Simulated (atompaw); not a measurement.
**PBE PAW (atompaw) dataset for S (Z = 16), scalar-relativistic all-electron reference.**

atompaw 4.2.0.5 was run on this input:

```
S 16
GGA-PBE scalarrelativistic loggrid 1500 logderivrange -18 5 576
3 3 0 0 0 0
3 0 1
3 1 5
0 0 0
c
v
v
v
v
2
0.80 0.60 0.70 0.40
n
n
y
-0.15
y
0.25
n
custom rrkj gramschmidtortho besselshape
3 -0.5 ultrasoft
0.65
0.80
0.60
0.80
0.80
0.80
PWSCFOUT
UPFDX 0.0125d0 UPFXMIN -7.d0 UPFZMESH 16.d0
END
```

Command:

```bash
atompaw < S.input > S.log
```

The program printed (summary file):

```
Completed calculations for S (AE)

 Exchange-correlation type: GGA, Perdew-Burke-Ernzerhof

 Radial integration grid is logarithmic
 r0 =   4.9965115E-04 h =   7.9944185E-03   n =      1500 rmax =   8.0000000E+01

 Scalar relativistic calculation

 AEatom converged in  29 iterations
   nz     =  16.00
   delta  =       4.089372234912E-16

 All Electron Orbital energies:
  n  l      occupancy      energy
  1  0      2.0000000E+00 -1.7694132E+02
  2  0      2.0000000E+00 -1.5666266E+01
  3  0      1.0000000E+00 -1.3180201E+00
  2  1      6.0000000E+00 -1.1607911E+01
  3  1      5.0000000E+00 -5.5567795E-01

 Total energy
   Total                    :     -797.33400430475365

 ---
 Completed calculations for S (SC)

 Exchange-correlation type: GGA, Perdew-Burke-Ernzerhof

 Radial integration grid is logarithmic
 r0 =   4.9965115E-04 h =   7.9944185E-03   n =      1500 rmax =   8.0000000E+01

 Scalar relativistic calculation

 SCatom converged in   3 iterations
   nz     =  16.00
   delta  =       8.522370917062E-17

 Valence Electron Orbital energies:
  n  l      occupancy      energy
   2  0      2.0000000E+00 -1.5666266E+01
   3  0      1.0000000E+00 -1.3180201E+00
   2  1      6.0000000E+00 -1.1607911E+01
   3  1      5.0000000E+00 -5.5567795E-01

 Total energy
   Total                    :     -797.33400430500069
   Valence                  :     -322.95315523398199

 PAW parameters:
       lmax =            2
         rc =   0.79981352783011384
        irc =          924
   rc_shape =   0.59966501439000697
    rc_vloc =   0.70372149112685012
    rc_core =   0.40191504404575840
   Vloc: Non norm-conserving form with l= 3;e=  -5.0000E-01
   Projector type: RRKJ pseudization + Gram-Schmidt ortho.
   Bessel compensation charge shape zeroed at   5.9967E-01

 Number of basis functions     6
 No.   n  nodes  l      Energy         Cp coeff         Occ
  1    2    1    0   -0.1566627E+02  0.1000000E+01  0.2000000E+01
  2    3    2    0   -0.1318020E+01 -0.3157659E+00  0.1000000E+01
  3    2    0    1   -0.1160791E+02  0.1000000E+01  0.6000000E+01
  4    3    1    1   -0.5556779E+00  0.3669399E+00  0.5000000E+01
  5  999    0    2   -0.1500000E+00  0.1000000E+01  0.0000000E+00
  6  999    1    2    0.2500000E+00 -0.2921553E-03  0.0000000E+00

 Eigenvalues of overlap operator (in the basis of projectors):
    1        1.92537077E-01
    2        4.61784212E-01
    3        6.99768400E+00
    4        7.04899891E+00
    5        1.13320346E+01
    6        1.45063603E+02

 Orbital leakage outside PAW augmentation regions
   orb  is_core?  %out_of_sphere
   1 0    T           0.00
   2 0    F           7.35
   3 0    F          94.64
   2 1    F           7.05
   3 1    F          96.19

 Summary of PAW energies
   Total valence energy     :   -322.95295095133588
   Smooth energy            :    385.44531301122493
   One center               :   -708.39826396256080
   Smooth kinetic           :    182.65030324498940
   Vloc energy              :     39.50956960193641
   Smooth exch-corr         :    -27.20501665220102
   One-center xc            :    -23.62421048536306
```

The run took about 1.6 s on one core of a shared server CPU.
